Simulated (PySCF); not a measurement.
PySCF job for CH2NO, SMILES N=C=[OH+], charge +1, M06-2X/def2-TZVPD. The structure is a stationary point at PBE0-D3(BJ)/def2-TZVP. The isomer is the one that the SMILES or the coordinates give; other isomers of the formula were not compared.

```python
import numpy as np
from pyscf import gto, scf, dft, lo
from pyscf.data import radii
from pyscf.prop.polarizability import rks as pol

mol = gto.M(
    atom='''
    N     0.01300038    1.20349871    0.00000000
    C     0.01028404    0.06427273    0.00000000
    O    -0.11116598   -1.16559166    0.00000000
    H     0.02559751    2.21173083    0.00000000
    H     0.71102334   -1.69712489    0.00000000
    ''',
    basis='def2-TZVPD',
    charge=1,
    spin=0,
    symmetry=True,
    max_memory=1600,
    verbose=4,
)
mf = dft.RKS(mol, xc='m06-2x').density_fit(auxbasis='def2-universal-jkfit')
mf.grids.level = 4
mf.conv_tol = 1e-10
mf.max_cycle = 100
mf.kernel()
mf.analyze()

# [left out here: the lines that compute and print the populations, bond orders and multipoles]
```

It prints:

```
[...]
MO #12 (A' #10), energy= -0.211451193142512 occ= 0
MO #13 (A' #11), energy= -0.200683866958767 occ= 0
MO #14 (A" #3), energy= -0.179394619190798 occ= 0
MO #15 (A' #12), energy= -0.139848490310779 occ= 0
MO #16 (A' #13), energy= -0.106613160021923 occ= 0
MO #17 (A" #4), energy= -0.0971208512550983 occ= 0
MO #18 (A' #14), energy= -0.0917520392644199 occ= 0
MO #19 (A' #15), energy= -0.0568647639950034 occ= 0
MO #20 (A' #16), energy= -0.0408105194293842 occ= 0
MO #21 (A" #5), energy= -0.0209282875429727 occ= 0
MO #22 (A' #17), energy= -0.0131166748000916 occ= 0
MO #23 (A" #6), energy= -0.00925090673637463 occ= 0
MO #24 (A' #18), energy= -0.00783883353908383 occ= 0
MO #25 (A' #19), energy= 0.0387919085698998 occ= 0
MO #26 (A' #20), energy= 0.0553948801049844 occ= 0
MO #27 (A" #7), energy= 0.0708101051138187 occ= 0
MO #28 (A' #21), energy= 0.0855691367665763 occ= 0
MO #29 (A" #8), energy= 0.106748078592023 occ= 0
MO #30 (A' #22), energy= 0.10869207265243 occ= 0
MO #31 (A' #23), energy= 0.11378545268211 occ= 0
MO #32 (A' #24), energy= 0.140354334014383 occ= 0
MO #33 (A' #25), energy= 0.151991608445273 occ= 0
MO #34 (A" #9), energy= 0.163812740039138 occ= 0
MO #35 (A' #26), energy= 0.202886804535318 occ= 0
MO #36 (A' #27), energy= 0.212131547872204 occ= 0
MO #37 (A" #10), energy= 0.226696888564901 occ= 0
MO #38 (A' #28), energy= 0.231905895511748 occ= 0
MO #39 (A' #29), energy= 0.300405055265755 occ= 0
MO #40 (A" #11), energy= 0.31149669204259 occ= 0
MO #41 (A' #30), energy= 0.317223001470588 occ= 0
MO #42 (A" #12), energy= 0.343073701749776 occ= 0
MO #43 (A' #31), energy= 0.360676404208127 occ= 0
MO #44 (A' #32), energy= 0.362100838824965 occ= 0
MO #45 (A" #13), energy= 0.37792604512295 occ= 0
MO #46 (A' #33), energy= 0.411015489121208 occ= 0
MO #47 (A' #34), energy= 0.499916340749838 occ= 0
MO #48 (A" #14), energy= 0.519095337008431 occ= 0
MO #49 (A' #35), energy= 0.538771590788066 occ= 0
MO #50 (A' #36), energy= 0.556305462689728 occ= 0
MO #51 (A' #37), energy= 0.574567612361021 occ= 0
MO #52 (A' #38), energy= 0.619253439746355 occ= 0
MO #53 (A" #15), energy= 0.640759092053089 occ= 0
MO #54 (A' #39), energy= 0.655100752536384 occ= 0
MO #55 (A" #16), energy= 0.665689903481953 occ= 0
MO #56 (A' #40), energy= 0.689629245613936 occ= 0
MO #57 (A' #41), energy= 0.72095805927712 occ= 0
MO #58 (A' #42), energy= 0.804001806839402 occ= 0
MO #59 (A' #43), energy= 0.898447367111107 occ= 0
MO #60 (A" #17), energy= 0.927579599847445 occ= 0
MO #61 (A' #44), energy= 0.957938248642829 occ= 0
MO #62 (A' #45), energy= 0.980745647248039 occ= 0
MO #63 (A' #46), energy= 1.12533377331889 occ= 0
MO #64 (A" #18), energy= 1.12826222309503 occ= 0
MO #65 (A" #19), energy= 1.25986304592681 occ= 0
MO #66 (A' #47), energy= 1.29559511708793 occ= 0
MO #67 (A" #20), energy= 1.36976002733773 occ= 0
MO #68 (A' #48), energy= 1.42554946556043 occ= 0
MO #69 (A" #21), energy= 1.4966824670823 occ= 0
MO #70 (A' #49), energy= 1.50312199813166 occ= 0
MO #71 (A' #50), energy= 1.51648299348494 occ= 0
MO #72 (A' #51), energy= 1.59031050945283 occ= 0
MO #73 (A' #52), energy= 1.67879101028219 occ= 0
MO #74 (A' #53), energy= 1.70910220870608 occ= 0
MO #75 (A" #22), energy= 1.79907094048564 occ= 0
MO #76 (A" #23), energy= 1.89598966555235 occ= 0
MO #77 (A' #54), energy= 1.94999535817676 occ= 0
MO #78 (A' #55), energy= 2.05200796813239 occ= 0
MO #79 (A" #24), energy= 2.08429617910279 occ= 0
MO #80 (A' #56), energy= 2.09580683669619 occ= 0
MO #81 (A' #57), energy= 2.23833362550735 occ= 0
MO #82 (A' #58), energy= 2.25106896788905 occ= 0
MO #83 (A' #59), energy= 2.2862240688056 occ= 0
MO #84 (A' #60), energy= 2.34310730006614 occ= 0
MO #85 (A" #25), energy= 2.34959994488908 occ= 0
MO #86 (A" #26), energy= 2.35816768088676 occ= 0
MO #87 (A' #61), energy= 2.44224394819071 occ= 0
MO #88 (A' #62), energy= 2.60080758506712 occ= 0
MO #89 (A" #27), energy= 2.66476374310195 occ= 0
MO #90 (A" #28), energy= 2.69671940517204 occ= 0
MO #91 (A' #63), energy= 2.69833252712381 occ= 0
MO #92 (A' #64), energy= 2.73319659028624 occ= 0
MO #93 (A' #65), energy= 2.77925975634389 occ= 0
MO #94 (A" #29), energy= 2.78093921043131 occ= 0
MO #95 (A' #66), energy= 2.93969511380478 occ= 0
MO #96 (A" #30), energy= 3.05336969653661 occ= 0
MO #97 (A' #67), energy= 3.09096650540026 occ= 0
MO #98 (A' #68), energy= 3.23559187975924 occ= 0
MO #99 (A' #69), energy= 3.3185147317299 occ= 0
MO #100 (A" #31), energy= 3.44218847487985 occ= 0
MO #101 (A' #70), energy= 3.53913468053353 occ= 0
MO #102 (A' #71), energy= 3.63637551240205 occ= 0
MO #103 (A" #32), energy= 3.6523912462515 occ= 0
MO #104 (A' #72), energy= 3.67860556405913 occ= 0
MO #105 (A' #73), energy= 3.78031192501456 occ= 0
MO #106 (A" #33), energy= 4.15141944287071 occ= 0
MO #107 (A' #74), energy= 4.23030175208765 occ= 0
MO #108 (A" #34), energy= 4.38929972026958 occ= 0
MO #109 (A' #75), energy= 4.39067390879311 occ= 0
MO #110 (A' #76), energy= 4.47972643636607 occ= 0
MO #111 (A" #35), energy= 4.63463879266327 occ= 0
MO #112 (A' #77), energy= 4.64342148570618 occ= 0
MO #113 (A' #78), energy= 4.96163202147189 occ= 0
MO #114 (A" #36), energy= 4.97466959722926 occ= 0
MO #115 (A' #79), energy= 5.07177085982221 occ= 0
MO #116 (A" #37), energy= 5.2189390713743 occ= 0
MO #117 (A' #80), energy= 5.31629516089215 occ= 0
MO #118 (A' #81), energy= 5.33753116926047 occ= 0
MO #119 (A" #38), energy= 5.35000455983275 occ= 0
MO #120 (A' #82), energy= 5.75501741565554 occ= 0
MO #121 (A' #83), energy= 5.97379860708617 occ= 0
MO #122 (A" #39), energy= 6.14170438925306 occ= 0
MO #123 (A" #40), energy= 6.17364698740424 occ= 0
MO #124 (A' #84), energy= 6.194568552499 occ= 0
MO #125 (A' #85), energy= 6.331208997818 occ= 0
MO #126 (A" #41), energy= 6.55602917023157 occ= 0
MO #127 (A' #86), energy= 6.86058625035086 occ= 0
MO #128 (A' #87), energy= 6.91530772370369 occ= 0
MO #129 (A' #88), energy= 7.25396975168415 occ= 0
MO #130 (A' #89), energy= 23.6177232212881 occ= 0
MO #131 (A' #90), energy= 32.5042888237542 occ= 0
MO #132 (A' #91), energy= 44.1954878554865 occ= 0
 ** Mulliken pop on meta-lowdin orthogonal AOs  **
 ** Mulliken pop  **
pop of  0 N 1s            1.99996
pop of  0 N 2s            1.17378
pop of  0 N 3s            0.00665
pop of  0 N 4s            0.00187
pop of  0 N 5s            0.00068
pop of  0 N 6s            0.00004
pop of  0 N 2px           1.27483
pop of  0 N 2py           1.27391
pop of  0 N 2pz           1.36110
pop of  0 N 3px           0.00190
pop of  0 N 3py           0.00365
pop of  0 N 3pz           0.00267
pop of  0 N 4px           0.00043
pop of  0 N 4py           0.00208
pop of  0 N 4pz           0.00042
pop of  0 N 3dxy          0.00121
pop of  0 N 3dyz          0.00123
pop of  0 N 3dz^2         0.00169
pop of  0 N 3dxz          0.00000
pop of  0 N 3dx2-y2       0.00483
pop of  0 N 4dxy          0.00060
pop of  0 N 4dyz          0.00064
pop of  0 N 4dz^2         0.00015
pop of  0 N 4dxz          0.00000
pop of  0 N 4dx2-y2       0.00045
pop of  0 N 5dxy          0.00115
pop of  0 N 5dyz          0.00115
pop of  0 N 5dz^2         0.00036
pop of  0 N 5dxz          0.00000
pop of  0 N 5dx2-y2       0.00107
pop of  0 N 4f-3          0.00199
pop of  0 N 4f-2          0.00000
pop of  0 N 4f-1          0.00122
pop of  0 N 4f+0          0.00037
pop of  0 N 4f+1          0.00006
pop of  0 N 4f+2          0.00059
pop of  0 N 4f+3          0.00077
pop of  1 C 1s            1.99995
pop of  1 C 2s            0.77085
pop of  1 C 3s            0.01022
pop of  1 C 4s            0.00263
pop of  1 C 5s            0.00093
pop of  1 C 6s            0.00008
pop of  1 C 2px           0.83531
pop of  1 C 2py           0.91408
pop of  1 C 2pz           0.83210
pop of  1 C 3px           0.00738
pop of  1 C 3py           0.00900
pop of  1 C 3pz           0.00696
pop of  1 C 4px           0.00032
pop of  1 C 4py           0.00328
pop of  1 C 4pz           0.00040
pop of  1 C 3dxy          0.00419
pop of  1 C 3dyz          0.00634
pop of  1 C 3dz^2         0.00085
pop of  1 C 3dxz          0.00000
pop of  1 C 3dx2-y2       0.00205
pop of  1 C 4dxy          0.00093
pop of  1 C 4dyz          0.00041
pop of  1 C 4dz^2         0.00016
pop of  1 C 4dxz          0.00006
pop of  1 C 4dx2-y2       0.00035
pop of  1 C 5dxy          0.00032
pop of  1 C 5dyz          0.00012
pop of  1 C 5dz^2         0.00052
pop of  1 C 5dxz          0.00002
pop of  1 C 5dx2-y2       0.00140
pop of  1 C 4f-3          0.00266
pop of  1 C 4f-2          0.00001
pop of  1 C 4f-1          0.00178
pop of  1 C 4f+0          0.00056
pop of  1 C 4f+1          0.00009
pop of  1 C 4f+2          0.00086
pop of  1 C 4f+3          0.00109
pop of  2 O 1s            1.99998
pop of  2 O 2s            1.53035
pop of  2 O 3s            0.00357
pop of  2 O 4s            0.00139
pop of  2 O 5s            0.00113
pop of  2 O 6s            0.00035
pop of  2 O 2px           1.61151
pop of  2 O 2py           1.32198
pop of  2 O 2pz           1.76945
pop of  2 O 3px           0.00469
pop of  2 O 3py           0.00641
pop of  2 O 3pz           0.00408
pop of  2 O 4px           0.00186
pop of  2 O 4py           0.00146
pop of  2 O 4pz           0.00131
pop of  2 O 5px           0.00012
pop of  2 O 5py           0.00044
pop of  2 O 5pz           0.00012
pop of  2 O 3dxy          0.00302
pop of  2 O 3dyz          0.00185
pop of  2 O 3dz^2         0.00438
pop of  2 O 3dxz          0.00223
pop of  2 O 3dx2-y2       0.00690
pop of  2 O 4dxy          0.00032
pop of  2 O 4dyz          0.00018
pop of  2 O 4dz^2         0.00076
pop of  2 O 4dxz          0.00041
pop of  2 O 4dx2-y2       0.00081
pop of  2 O 5dxy          0.00034
pop of  2 O 5dyz          0.00056
pop of  2 O 5dz^2         0.00031
pop of  2 O 5dxz          0.00004
pop of  2 O 5dx2-y2       0.00034
pop of  2 O 4f-3          0.00066
pop of  2 O 4f-2          0.00001
pop of  2 O 4f-1          0.00035
pop of  2 O 4f+0          0.00026
pop of  2 O 4f+1          0.00031
pop of  2 O 4f+2          0.00010
pop of  2 O 4f+3          0.00020
pop of  3 H 1s            0.60412
pop of  3 H 2s            0.00925
pop of  3 H 3s            0.00654
pop of  3 H 2px           0.00016
pop of  3 H 2py           0.00100
pop of  3 H 2pz           0.00029
pop of  3 H 3px           0.00061
pop of  3 H 3py           0.00191
pop of  3 H 3pz           0.00067
pop of  4 H 1s            0.52549
pop of  4 H 2s            0.00859
pop of  4 H 3s            0.00693
pop of  4 H 2px           0.00080
pop of  4 H 2py           0.00252
pop of  4 H 2pz           0.00084
pop of  4 H 3px           0.00078
pop of  4 H 3py           0.00161
pop of  4 H 3pz           0.00158
 [note: PySCF takes these on meta-Lowdin orbitals]
 ** Mulliken atomic charges  **
charge of    0N =     -0.12352
charge of    1C =      0.58176
charge of    2O =     -0.28453
charge of    3H =      0.37543
charge of    4H =      0.45086

WARN: System has nonzero charge 1; the dipole moment is origin-dependent.
Location of origin: [0. 0. 0.]

Dipole moment(X, Y, Z, Debye):  1.66746,  0.98401,  0.00000
Mulliken charges [ 0.0954  0.3752 -0.3717  0.429   0.472 ] spin [0. 0. 0. 0. 0.]
lowdin charges [ 0.4203 -0.1306  0.308   0.1823  0.22  ] spin [0. 0. 0. 0. 0.]
meta_lowdin charges [-0.1235  0.5818 -0.2845  0.3754  0.4509] spin [0. 0. 0. 0. 0.]
IAO charges [-0.2011  0.6271 -0.3164  0.4135  0.4768] spin [0. 0. 0. 0. 0.]
bond order N1-C2: Mayer 2.739, Wiberg (Lowdin) 2.821
bond order N1-O3: Mayer 0.226, Wiberg (Lowdin) 0.488
bond order C2-O3: Mayer 1.212, Wiberg (Lowdin) 2.300
bond order N1-H4: Mayer 0.807, Wiberg (Lowdin) 0.928
bond order C2-H4: Mayer -0.016, Wiberg (Lowdin) 0.241
bond order C2-H5: Mayer 0.027, Wiberg (Lowdin) 0.207
bond order O3-H5: Mayer 0.734, Wiberg (Lowdin) 0.966
dipole / D [1.6675 0.984  0.    ] traceless quadrupole (Buckingham) / D A [[-5.8257 -4.6071  0.    ]
 [-4.6071 14.1215  0.    ]
 [ 0.      0.     -8.2958]]
ESP charges [-0.3864  0.6212 -0.2274  0.5238  0.4688]
Isotropic polarizability 18.5959230445
Polarizability anisotropy 16.9125802361
```

The calculation finished and met its thresholds.
